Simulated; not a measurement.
All-electron atom: Co III in [Ar] 3d7 (the NIST ground configuration). Method: Dirac Kohn-Sham, PBE, spin-unpolarised, spherical densities, finite nucleus; open shells fill j = l - 1/2 first; Fermi nuclear charge, rms radius 3.7875 fm; computed with a radial shooting solver on a logarithmic mesh with Libxc functionals.

Normalised radial functions P(r) = r R(r) (large component), r in bohr:

r	3p3/2	3d3/2	3d5/2
0.005489	0.0063	0.0000	0.0000
0.007205	0.0105	0.0001	0.0001
0.009457	0.0175	0.0002	0.0001
0.01241	0.0290	0.0004	0.0003
0.01629	0.0472	0.0008	0.0007
0.02139	0.0758	0.0016	0.0015
0.02807	0.1191	0.0034	0.0032
0.03685	0.1820	0.0070	0.0068
0.04798	0.2653	0.0140	0.0136
0.06298	0.3728	0.0280	0.0273
0.08266	0.4908	0.0539	0.0528
0.1085	0.5904	0.0997	0.0981
0.1424	0.6210	0.1756	0.1733
0.1869	0.5182	0.2912	0.2880
0.2454	0.2336	0.4489	0.4449
0.3221	-0.2181	0.6357	0.6311
0.4194	-0.7096	0.8120	0.8074
0.5505	-1.0894	0.9395	0.9358
0.7225	-1.1831	0.9640	0.9619
0.9484	-0.9820	0.8753	0.8752
1.245	-0.6319	0.7056	0.7072
1.634	-0.3095	0.5024	0.5050
2.145	-0.1099	0.3086	0.3114
2.815	-0.0261	0.1561	0.1582
3.666	-0.0039	0.0622	0.0634
4.811	-0.0003	0.0166	0.0170
6.315	0.0000	0.0027	0.0028
8.289	0.0000	0.0002	0.0002

3p3/2: eigenvalue -84.075 eV, 1 radial node at r = 0.285 bohr, <r> = 0.820 bohr, 90 % of the charge inside 1.27 bohr. 3d3/2: eigenvalue -27.155 eV, 0 radial nodes, <r> = 1.02 bohr, 90 % of the charge inside 1.76 bohr. 3d5/2: eigenvalue -26.957 eV, 0 radial nodes, <r> = 1.02 bohr, 90 % of the charge inside 1.77 bohr.

The calculation behind this took 0.08 s of wall time on one thread (processor not recorded).
